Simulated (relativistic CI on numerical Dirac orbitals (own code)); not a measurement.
**Level scheme of Cm IV**

Computed by Dirac-Coulomb-Breit CI, separate exchange-only KLI orbitals for each configuration, QED by a radiative potential, valence Slater integrals scaled by 0.75 (own radial code, finite nucleus).

CI space (outside the closed core [Rn]): 5f7.

The lowest level is 5f7 8S°_7/2, with 77 % of that term; Hund's rules for 5f7 give 8S° with J = 7/2, in agreement.

| No. | Configuration | Term | J | E (cm⁻¹) | % | Next component (%) | Lifetime (s) |
| --- | --- | --- | --- | --- | --- | --- | --- |
| 1 | 5f7 | 8S° | 7/2 | 0.0 | 77 | 19 6P° |  |
| 2 | 5f7 | 4D° | 7/2 | 15830.6 | 18 | 11 6D° | 3.44e-02 |
| 3 | 5f7 | 6P° | 5/2 | 19272.5 | 44 | 30 6D° | 2.39e-02 |
| 4 | 5f7 | 6I° | 7/2 | 20093.0 | 41 | 24 4H° | 6.32e-02 |
| 5 | 5f7 | 6I° | 9/2 | 21320.3 | 48 | 22 4H° | 2.41e-01 |
| 6 | 5f7 | 6P° | 3/2 | 21420.8 | 59 | 23 6D° | 2.18e+00 |
| 7 | 5f7 | 6I° | 17/2 | 22794.3 | 65 | 25 4K° |  |
| 8 | 5f7 | 6I° | 11/2 | 23339.0 | 68 | 16 4H° | 1.85e+00 |
| 9 | 5f7 | 6I° | 13/2 | 24212.2 | 72 | 9 4H° | 1.96e+01 |
| 10 | 5f7 | 6I° | 15/2 | 24537.7 | 77 | 14 4K° | 4.40e+00 |
| 11 | 5f7 | 6D° | 9/2 | 24928.1 | 45 | 18 6I° | 1.04e-01 |
| 12 | 5f7 | 6D° | 7/2 | 27048.8 | 32 | 22 4D° | 4.43e-02 |
| 13 | 5f7 | 6I° | 7/2 | 28906.9 | 24 | 14 6P° | 2.17e-02 |
| 14 | 5f7 | 4G° | 5/2 | 29046.9 | 20 | 20 4F° | 2.62e-02 |
| 15 | 5f7 | 6D° | 1/2 | 29134.7 | 90 | 5 4P° | 6.53e-02 |
| 16 | 5f7 | 6D° | 5/2 | 29496.6 | 38 | 25 6P° | 4.51e-02 |
| 17 | 5f7 | 6D° | 3/2 | 29785.7 | 54 | 24 6P° | 6.46e-02 |
| 18 | 5f7 | 6G° | 11/2 | 30711.3 | 32 | 27 6F° | 2.00e-01 |
| 19 | 5f7 | 6G° | 9/2 | 31395.7 | 24 | 15 6D° | 2.35e-01 |
| 20 | 5f7 | 4N° | 17/2 | 31492.5 | 32 | 27 2M° | 9.47e-02 |
| 21 | 5f7 | 6G° | 3/2 | 31867.2 | 34 | 26 4F° | 7.08e-02 |
| 22 | 5f7 | 4H° | 13/2 | 33460.0 | 23 | 16 2I° | 9.49e-02 |
| 23 | 5f7 | 4G° | 11/2 | 33751.4 | 24 | 16 2H° | 9.65e-02 |
| 24 | 5f7 | 4G° | 9/2 | 34148.1 | 24 | 17 6I° | 3.51e-02 |
| 25 | 5f7 | 6G° | 13/2 | 34321.0 | 42 | 24 6H° |  |
| 26 | 5f7 | 6G° | 7/2 | 34702.3 | 31 | 14 2G° |  |
| 27 | 5f7 | 4D° | 1/2 | 34977.9 | 49 | 46 6F° |  |
| 28 | 5f7 | 4F° | 7/2 | 35437.9 | 25 | 25 4G° |  |
| 29 | 5f7 | 4N° | 19/2 | 35840.3 | 51 | 22 4L° |  |
| 30 | 5f7 | 4N° | 23/2 | 36518.3 | 62 | 26 2O° |  |

Energies count from the lowest computed level; ° marks odd parity; lifetimes are radiative, by E1, M1, E2, M2, E3 decay to levels of this space only; some are left blank where a channel outside the calculation adds to the decay or the decay crosses a small, uncertain gap.

The mean weight of the leading LS term, summed over parents, in these 30 levels is 44 %, and that of the leading jj configuration (from the same eigenvectors) 52 %.

One configuration and one scale for all Slater integrals: terms of lower spin can come out thousands of cm⁻¹ low, and their order can be wrong.

LS names give the leading component of a level, which can be under half, so a name can repeat, a term be missing and a line seem to break the LS rules.

Cost: the run behind this took 0.39 s of wall time on one thread (processor not recorded).
